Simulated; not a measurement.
Reactions of BrH₄NSeSi, SMILES `N[SiH]([SeH])Br`.

Computed with an electronic-structure code on PBE0-D4/def2-TZVP structures; ΔE is electronic, products minus reactants. CBS: MP2 limit from def2 TZ/QZ plus the TZ coupled-cluster correction, frozen cores. This one scheme is used for every species. DFT in def2-TZVPP. For Br, Ga, Se outer-core shells are correlated without core-valence functions, which leaves a few kJ/mol of doubt a bond. Scalar relativity is left out up to krypton. One conformer a species, not always the lowest. Close contacts that the SMILES don't draw, and that count in the energies: Al···F 2.14 Å in `FC[BH][AlH2]`; Se···Al 2.75 Å in `[AlH2][BH]C[SeH]`.

```
                                                                             reaction  CCSD/CBS(def2) (kJ/mol)  PBE-D4 (kJ/mol)  ωB97M-V (kJ/mol)  CCSD(T)/CBS(def2) (kJ/mol)
    `N[SiH]([SeH])Br` + `[CH3][Ga]([OH])[OH]` → `C[SiH](N)Br` + `[OH][Ga]([OH])[SeH]`                      -42              -41               -45                         -40
                                     `N[SiH]([SeH])Br` + CH₄ → `C[SiH](N)[SeH]` + HBr                      107              108               106                         108
                                   `N[SiH]([SeH])Br` + `C=O` → `N[SiH](Br)C=O` + H₂Se                       80               73                74                          80
                                    `N[SiH]([SeH])Br` + CH₃OH → `CO[SiH](N)Br` + H₂Se                      -45              -31               -47                         -43
            `N[SiH]([SeH])Br` + `O[Si]1(Cl)CN1` → `O[Si]1([SeH])CN1` + `N[SiH](Cl)Br`                        3                2                 2                           3
                                       `N[SiH]([SeH])Br` + H₂ → `[SeH][SiH2]Br` + NH₃                       42               44                47                          45
                                    `N[SiH]([SeH])Br` + CH₃OH → `N[SiH](Br)CO` + H₂Se                       72               67                65                          72
`N[SiH]([SeH])Br` + `N[SiH2][SiH2][SiH3]` → `N[SiH2][SiH2][SeH]` + `N[SiH]([SiH3])Br`                        9                9                 9                           9
                               `N[SiH]([SeH])Br` + SiH₄ → `N[SiH]([SiH3])[SeH]` + HBr                      113               97               115                         112
              `N[SiH]([SeH])Br` + `FC[BH][AlH2]` → `[AlH2][BH]C[SeH]` + `N[SiH](F)Br`                     -137             -121              -126                        -136
```

Largest T1 diagnostic: 0.015, for `C=O`.

Wall times of runs on species here (2 to 13 atoms): PBE-D4/def2-TZVPP single point (27 runs), 0.1 to 6.5 s each on 2 to 4 threads; PBE0-D4/def2-TZVPP single point (27 runs), 0.05 to 7.5 s each on 2 to 4 threads; B97M-V/def2-TZVPP single point (18 runs), 0.15 to 15 s each on 2 to 4 threads; PBE0-D4/def2-TZVP relaxation (27 runs), 0.15 to 78 s each on 2 to 4 threads, plus one NVIDIA H100 GPU for 3 of the runs; CCSD(T)/def2-TZVPP single point (27 runs), 0.1 s to 4.5 min each on 2 to 4 threads, plus one NVIDIA H100 GPU for 4 of the runs; PBE0-D4/def2-TZVP vibrational analysis (18 runs), 0.15 s to 3.9 min each on 2 to 4 threads, plus one NVIDIA H100 GPU for one of the runs. They ran on various AMD EPYC, Arm Neoverse and Intel Xeon processors (where recorded). Some hosts and some GPUs were shared, and the program was a development build.
